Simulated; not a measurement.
Values are calculated unless marked as measured or tabulated.
Lu, configuration [Xe] 4f14 5d2 6s1 (not the ground configuration). Level of theory: scalar-relativistic Kohn-Sham, exchange-only LDA, spin-polarised, spherical densities, finite nucleus; open shells are filled with parallel spins first (spin-orbit coupling, left out, can overturn this in heavy ions); Fermi nuclear charge, rms radius 5.37 fm (a radial shooting solver on a logarithmic mesh with Libxc functionals).

Local quantities along the radius. ELF = 1/(1 + alpha^2) is the electron localisation function; alpha = (tau - tau_W)/tau_unif compares the Pauli kinetic energy density with that of the uniform gas (summed over spins). tau is taken from the large components.

r (bohr),ELF,alpha
0.0009642,0.999,0.02348
0.001317,0.999,0.02478
0.0018,0.999,0.02716
0.002478,0.999,0.03136
0.003386,0.999,0.03837
0.004625,0.997,0.05079
0.006319,0.995,0.07434
0.008633,0.985,0.1236
0.01179,0.946,0.2386
0.01611,0.784,0.5255
0.02219,0.442,1.123
0.03031,0.339,1.397
0.04141,0.562,0.8831
0.05657,0.741,0.5914
0.07729,0.602,0.8137
0.1056,0.343,1.383
0.1442,0.579,0.8530
0.1986,0.714,0.6325
0.2714,0.312,1.486
0.3708,0.470,1.062
0.5065,0.711,0.6372
0.692,0.489,1.022
0.9453,0.358,1.339
1.291,0.550,0.9040
1.779,0.438,1.132
2.43,0.214,1.919
3.319,0.342,1.387
4.535,0.361,1.331
6.195,0.122,2.688
8.464,0.013,8.651
11.56,0.001,35.44

On this mesh the ELF has minima near r = 0.030, 0.11, 0.32, 0.95, 2.4 bohr, which separate the shells, and maxima near 0.057 (0.74), 0.20 (0.71), 0.51 (0.71), 1.3 (0.55), 3.9 (0.40).

Self-consistent cycle (total energy in hartree, residual of the potential): 1: -14538.10151, 7e+00; 2: -14544.50834, 2e+00; 3: -14545.30024, 9e-01; 4: -14545.20962, 9e-01; 5: -14545.31770, 3e-01; 6: -14545.32419, 3e-01; 7: -14545.33138, 2e-01; 8: -14545.33916, 2e-02; 9: -14545.33919, 8e-03; 10: -14545.33921, 4e-04; 11: -14545.33921, 2e-04; 12: -14545.33921, 7e-07; 13: -14545.33921, 4e-07; 14: -14545.33921, 3e-08; 15: -14545.33921, 6e-08; 16: -14545.33921, 4e-08; 17: -14545.33921, 9e-10.

The calculation behind this took 0.31 s of wall time on one thread (processor not recorded).
